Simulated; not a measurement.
One start relaxed at several levels (unnamed code in def2-TZVP; PBE unrestricted, r2SCAN unrestricted, B3LYP (VWN5) unrestricted, PBE0 unrestricted): [Al(OH)2]+, multiplicity 1.

```xyz
5

Al     0.0531    -0.0694    -0.0346
O      1.2393     0.0250    -1.0737
H      1.8387     0.5273    -1.6158
O     -1.2273    -0.3888     1.0192
H     -1.9038    -0.0941     1.7049
```
Charge +1, spin multiplicity 1.

Bonds are judged by distance (1.2 times the sum of covalent radii, 1.32 for bridging hydrogen, 1.5 where pieces are held stiffly; atoms across a flat four-ring of two O, N, S or halogen bridges, and doubly bridged s-block atoms, are not joined).

```json
[
 {"level": "PBE", "first stationary point": "minimum", "lowering from it (kcal/mol)": "0.0", "final structure": "same bonds, bent, 171°", "point group": "C2", "Al–O bonds (Å)": "1.630", "O–H bonds (Å)": "0.969", "lowest mode (cm⁻¹)": "92", "rough cost (core-s, shared machine)": "70"},
 {"level": "r2SCAN", "first stationary point": "minimum", "lowering from it (kcal/mol)": "0.0", "final structure": "same bonds, linear", "point group": "C2h", "Al–O bonds (Å)": "1.600", "O–H bonds (Å)": "0.957", "lowest mode (cm⁻¹)": "45", "rough cost (core-s, shared machine)": "100"},
 {"level": "B3LYP (VWN5)", "first stationary point": "minimum", "lowering from it (kcal/mol)": "0.0", "final structure": "same bonds, linear", "point group": "C2h", "Al–O bonds (Å)": "1.603", "O–H bonds (Å)": "0.959", "lowest mode (cm⁻¹)": "49", "rough cost (core-s, shared machine)": "100"},
 {"level": "PBE0", "first stationary point": "minimum", "lowering from it (kcal/mol)": "0.0", "final structure": "same bonds, linear", "point group": "C2h", "Al–O bonds (Å)": "1.598", "O–H bonds (Å)": "0.956", "lowest mode (cm⁻¹)": "59", "rough cost (core-s, shared machine)": "100"}
]
```

No other multiplicity that converged ends lower. At the end point <S²> = 0.00.
